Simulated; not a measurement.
Question: Valence configurations of the radium ion Ra+ (all share [Rn]). Calculated with a radial shooting solver on a logarithmic mesh with Libxc functionals: Dirac Kohn-Sham, PBE, spin-unpolarised, spherical densities, finite nucleus; open shells fill j = l - 1/2 first; Fermi nuclear charge, rms radius 5.7211 fm. Order these by energy: 6d0.5 7p0.5; 5f0.5 7p0.5; 5f0.5 7s0.5; 7p1; 5f1; 6d1; 7s0.5 7p0.5; 7s1.

Answer: From the lowest, in eV above it: 7s1 0.000; 7s0.5 7p0.5 1.281; 6d1 1.450; 6d0.5 7p0.5 1.959; 7p1 2.565; 5f0.5 7s0.5 2.691; 5f0.5 7p0.5 3.938; 5f1 5.407. NIST lists [Rn] 7s1 as the ground configuration; this level of theory agrees among the configurations tried. The energies are those of spherical spin-averaged densities, not of single terms.

Cost: 8 timed runs behind this took 0.28 to 0.49 s of wall time each (median 0.36 s), on one thread (processor not recorded).
